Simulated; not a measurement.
Ligand exchange: HBr + C2H4Br2 → H2 + C2H3Br3

Species: HBr, singlet; C2H4Br2 (1,1-dibromoethane) `CC(Br)Br`, singlet; H2 (hydrogen), singlet; C2H3Br3 (1,1,1-tribromoethane) `CC(Br)(Br)Br`, singlet. The partners trade Br for H: H–Br and C–H bonds give way to H–H and C–Br.

Shapes, held fixed at every level: PBE0-D4/def2-TZVP. Programs: an electronic-structure code. The zero-point and thermal change to 298 K, harmonic and unscaled (PBE0-D4/def2-TZVP), is -13.8 kJ/mol.

(1) Estimate ΔH(298 K) of this reaction.

Results:

(1) The highest level, CCSD(T)/def2-TZVPP, gives ΔH(298 K) = +86.3 kJ/mol; the levels span +71.4 to +137.8. The column of differences is taken from that level and isn't an error. No measured value is set beside it here. Relativity is left out for Br. Outer-core shells of Br are correlated in most correlated rows, in sets that cover them unevenly.

```tsv
level	kind	ΔH(298 K) (kJ/mol)	less CCSD(T)/def2-TZVPP
HF/def2-SVP	Hartree–Fock	+137.8	+51.5
PBE-D4/def2-TZVPP	GGA	+77.3	-9.0
r2SCAN-D4/def2-TZVPP	meta-GGA	+84.2	-2.1
PBE0-D4/def2-TZVPP	global hybrid	+88.6	+2.3
r2SCAN0-D4/def2-TZVPP	global hybrid	+92.6	+6.3
MP2/def2-TZVPP	perturbation theory	+71.4	-14.9
CCSD/def2-SVP	coupled cluster or CI	+106.2	+19.9
CCSD(T)/def2-TZVPP	coupled cluster or CI	+86.3	0.0
```

Timing: 28 timed runs behind this (inputs of 2 to 8 atoms) took 0.05 s to 2.3 min of wall time each (median 2.7 s), on 2 to 4 threads of AMD EPYC 7R13 or Arm Neoverse V2 (where recorded), plus one NVIDIA H100 GPU for 3 of the runs. Some hosts and some GPUs were shared, so the times are rough. The program was a development build.
